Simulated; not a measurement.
Reactions of `BC=CCF`.

Computed with an electronic-structure code on PBE0-D4/def2-TZVP structures; ΔE is electronic, products minus reactants. CCSD(T)/CBS is the MP2 limit (def2-TZVPP, def2-QZVPP) plus CCSD(T) − MP2 in def2-TZVPP, frozen cores. This one scheme is used for every species. Double bonds are as drawn, so ΔE can hold a change between cis and trans. Functionals use def2-TZVPP. For Br, Ga, Ge, Se outer-core shells are correlated without core-valence functions, which leaves a few kJ/mol of doubt a bond. Scalar relativity is left out up to krypton. Each species was taken in one conformer, which may not be the lowest. Close contacts that the SMILES don't draw, and that count in the energies: S···B 2.14 Å in `BC(=N)CS`.

| reaction | CCSD(T)/CBS(def2) (kJ/mol) |
| --- | --- |
| `B/C=C/CF` + `NCS` → `BNCS` + `C=CCF` | ? |
| `B/C=C/CF` + `CC=S` → `CC(=S)CF` + `BC=C` | -3 |
| `B/C=C/CF` + `N=CCS` → `BC(=N)CS` + `C=CCF` | ? |
| `B/C=C/CF` + `[SiH3][SeH]` → `B/C=C/[Se][SiH3]` + `CF` | 8 |
| `B/C=C/CF` + `C[SiH](F)P` → `BP[SiH](C)F` + `C=CCF` | ? |
| `B/C=C/CF` + `[CH3][GeH2][CH3]` → `[BH2][GeH]([CH3])[CH3]` + `C=CCF` | 44 |
| `B/C=C/CF` + `NC[SiH3]` → `FCNC[SiH3]` + `BC=C` | 0 |
| `B/C=C/CF` + `[NH2][GeH3]` → `B[NH][GeH3]` + `C=CCF` | -120 |
| `B/C=C/CF` + `[NH2][GaH2]` → `B[NH][GaH2]` + `C=CCF` | -104 |
| `B/C=C/CF` + HBr → `FC/C=C/Br` + BH₃ | 89 |

Fill in the missing values. (Estimate.)

The program gave: `B/C=C/CF` + `NCS` → `BNCS` + `C=CCF`: -129.5 kJ/mol; `B/C=C/CF` + `N=CCS` → `BC(=N)CS` + `C=CCF`: +16.8 kJ/mol; `B/C=C/CF` + `C[SiH](F)P` → `BP[SiH](C)F` + `C=CCF`: -17.3 kJ/mol.

Largest T1 diagnostic: 0.016, for `CC=S`.

Wall times of runs on species here (2 to 13 atoms): PBE0-D4/def2-TZVPP single point (25 runs), 0.45 to 5.5 s each; PBE0-D4/def2-TZVP relaxation (25 runs), 2 s to 2.5 min each; MP2/def2-QZVPP single point (19 runs), 7 to 48 s each; PBE0-D4/def2-TZVP vibrational analysis (21 runs), 3.5 s to 6.8 min each. They ran on 2 to 4 threads of various AMD EPYC, Arm Neoverse and Intel Xeon processors (where recorded). Some hosts were shared with other jobs. The program was a development build.
